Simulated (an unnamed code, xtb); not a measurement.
Final energies of Si(OH)4 (drawn as O[Si](O)(O)O), multiplicity 1 in kcal/mol relative to the start "torsions set: O1-Si2-O3-H7 = -60 deg, O1-Si2-O4-H8 = 60 deg", each level at its own relaxed geometry (xtb for GFN2-xTB, else the unnamed code in def2-TZVP; the unnamed code runs restricted). A star marks a level that ends at another structure (bonds, symmetry or shape) than B3LYP (VWN5). A few starts can't show that the lowest structure is among them.

The structure taken as zero, at B3LYP (VWN5)/def2-TZVP:

```xyz
9

O      0.7678     1.0201    -1.0237
Si     0.0002     0.0001     0.0000
O     -1.0857     0.9035     0.8262
O     -0.6275    -1.1968    -0.9227
O      0.9462    -0.7265     1.1203
H      0.9537     1.9078    -0.7064
H     -1.4268     0.5418     1.6483
H     -0.9775    -0.9535    -1.7838
H      1.4493    -1.4961     0.8418
```
Charge 0, spin multiplicity 1.

Some of these ends are very flat (a mode under 20 cm⁻¹), so their symmetry is not resolved and earns no star.

```
start                                                                                                                                            ends at B3LYP (VWN5) as  GFN2-xTB  PBE  B3LYP (VWN5)
-----------------------------------------------------------  -----------------------------------------------------------------------------------------------------------  --------  ---  ------------
torsions set: O1-Si2-O3-H7 = 0 deg, O1-Si2-O4-H8 = 90 deg    same bonds (Cs); against the zero: another conformation, H–O–Si–O torsions 0/44/50/57/59/68° against 37/81°      0.0*  1.7           1.8
torsions set: O1-Si2-O3-H7 = -60 deg, O1-Si2-O4-H8 = 60 deg                                                                                              same bonds (S4)       0.0  0.0           0.0
```

* torsions set: O1-Si2-O3-H7 = 0 deg, O1-Si2-O4-H8 = 90 deg, GFN2-xTB: same bonds (S4); against B3LYP (VWN5): another conformation, H–O–Si–O torsions 43/75° against 0/44/50/57/59/68°.
